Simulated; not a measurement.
Program: an electronic-structure code. Geometries: PBE0-D4/def2-TZVP. ΔE: electronic, gas phase. CCSD(T)/CBS adds triple-zeta CCSD(T) − MP2 to the extrapolated MP2 energy (def2 sets, frozen cores). This one scheme is used for every species, atoms too. DFT in def2-TZVPP. Open shells (•) are unrestricted, without spin–orbit coupling. Spin–orbit coupling would lower the free atoms: a little for C, Cl, F. Scalar relativity is left out up to krypton. One conformer a species, not always the lowest.

Consider the atomization: `[F][Zn][CH2]Cl` → C• + Cl• + F• + 2 H• + Zn (atom).

CCSD(T)/CBS gives +429.9 kcal/mol.

**Question.** Another level gave +422.2 kcal/mol. Which?
A. r2SCAN0/def2-TZVPP
B. CAM-B3LYP/def2-TZVPP
C. CCSD(T)/def2-TZVPP
D. ωB97X-V/def2-TZVPP

**Answer.** A. r2SCAN0 422.2, CAM-B3LYP 425.2, ωB97X-V 431.7, CCSD(T)/def2-TZVPP 415.6 kcal/mol.

Largest T1 diagnostic among the species: 0.017.

Leaving LDA and LC-ωPBE aside and taking each functional with its dispersion term where it has one, the values, not all of them listed here, spread over 34.9 kcal/mol, from BHLYP-D4 to PBE-D4. LDA lies +65.4 kcal/mol from PBE without D4, its usual overbinding. The D4 term adds +4.1 kcal/mol with B3LYP and +2.1 kcal/mol with PBE0; it sums over pairs of atoms, weighted by their polarisabilities, and B3LYP, whose exchange is more repulsive, gets the larger term. From BLYP to BHLYP (50 % exact exchange), in def2-TZVPP and without D4, ΔE moves by −14.6 kcal/mol: exact exchange takes away binding that semilocal exchange gives to molecules.

B3LYP here is the variant with VWN-RPA as its local correlation; programs differ in this.

For atomizations the MP2-based limit and the directly extrapolated one differ by several kJ/mol either way, and by 10 to 25 for some Ge, Se and Sn compounds, so smaller differences from it don't rank the levels.

Wall times of runs on species here (6 atoms): PBE-D4/def2-TZVPP single point, 1.8 s; LC-wPBE/def2-TZVPP single point, 1.9 s; PBE0-D4/def2-TZVPP single point, 2.2 s; wB97X-V/def2-TZVPP single point, 5.5 s; PBE0-D4/def2-TZVP relaxation, 14 s; PBE0-D4/def2-TZVP vibrational analysis, 62 s. They ran on 4 threads of Arm Neoverse V1. The hosts were shared with other jobs. The program was a development build.
